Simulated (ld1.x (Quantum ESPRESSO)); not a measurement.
# Pa (Z = 91): TM pseudisation with PBEsol, scalar-relativistic reference atom.

- Element: protactinium
- Generator: ld1.x (Quantum ESPRESSO) 7.5
- Type: norm-conserving Troullier–Martins (Kleinman–Bylander form)
- Functional: PBEsol
- Relativity: scalar-relativistic
- Frozen core: [Xe] 4f14 5d10
- Valence charge: 13
- Reference configuration: 5f2 6s2 6p6 6d1 7s2 7p0
- Partial waves: 6s (bound): rc 2.35 bohr; 6p (bound): rc 1.70 bohr; 6d (bound): rc 3.75 bohr; 5f (bound): rc 0.40 bohr
- Local potential: all-electron potential smoothed inside 2.30 bohr (lloc = -2)
- Core correction: none

Occupied shells without a wave of their own: 7s. They enter only through the test configuration that unscreens the potential.

Is a potential produced?

No. ld1.x (Quantum ESPRESSO) 7.5 stopped with "run_pseudo: Errors in PS-KS equation": the pseudo-atom solver did not find the valence states with the expected number of nodes, which is the usual sign of a ghost state. The 5f radius of 0.40 bohr lies inside the outermost node of the all-electron wave at 0.45 bohr. Before that it printed "Warning: n=4, l=3 expected 0 nodes, found 1".

Cost: the run behind this lasted 1.5 s of wall time on one thread (processor not recorded).
